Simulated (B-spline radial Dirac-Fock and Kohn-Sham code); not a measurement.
## Form factor and incoherent scattering function of Lr⁵⁺

System: lawrencium as Lr⁵⁺ in the configuration [Rn] 5f12.

Level of theory: Dirac-Fock orbitals of the configuration average with a finite nucleus; an atomic code on a B-spline grid. f₀ is the Fourier transform of the spherical electron density, S the Waller-Hartree incoherent function, and s = sin θ/λ. The electron scattering factor follows from the Mott-Bethe formula f_e = 0.023934 Å⁻¹·(Z − f₀)/s².

| s (Å⁻¹) | f₀ | S | f_e (Å) |
| --- | --- | --- | --- |
| 0 | 98.000 | 0.000 | – |
| 0.05 | 97.266 | 0.752 | 54.892 |
| 0.1 | 95.154 | 2.773 | 18.778 |
| 0.15 | 91.907 | 5.519 | 11.800 |
| 0.2 | 87.863 | 8.462 | 9.057 |
| 0.25 | 83.379 | 11.310 | 7.514 |
| 0.3 | 78.770 | 13.997 | 6.444 |
| 0.35 | 74.274 | 16.560 | 5.613 |
| 0.4 | 70.040 | 19.027 | 4.930 |
| 0.45 | 66.142 | 21.396 | 4.356 |
| 0.5 | 62.598 | 23.652 | 3.868 |
| 0.6 | 56.497 | 27.835 | 3.092 |
| 0.7 | 51.478 | 31.673 | 2.517 |
| 0.8 | 47.275 | 35.246 | 2.084 |
| 0.9 | 43.692 | 38.566 | 1.752 |
| 1 | 40.591 | 41.654 | 1.494 |
| 1.1 | 37.865 | 44.541 | 1.288 |
| 1.2 | 35.430 | 47.241 | 1.123 |
| 1.4 | 31.183 | 52.027 | 0.877 |
| 1.6 | 27.509 | 55.943 | 0.706 |
| 1.8 | 24.289 | 59.139 | 0.581 |
| 2 | 21.519 | 61.868 | 0.488 |
| 2.5 | 16.602 | 67.673 | 0.331 |
| 3 | 13.901 | 72.606 | 0.237 |
| 3.5 | 12.191 | 76.668 | 0.177 |
| 4 | 10.722 | 79.840 | 0.138 |
| 5 | 8.060 | 84.244 | 0.091 |
| 6 | 6.227 | 87.229 | 0.064 |

f₀ starts at the number of electrons, 98, and has fallen to half at s ≈ 0.76 Å⁻¹. The sum of ⟨r²⟩ over the electrons is 40.24 bohr². For an ion f_e diverges as s goes to zero, because of the net charge.

Values without a named source are computed, but for edge energies of neutral atoms, which are taken from tables.
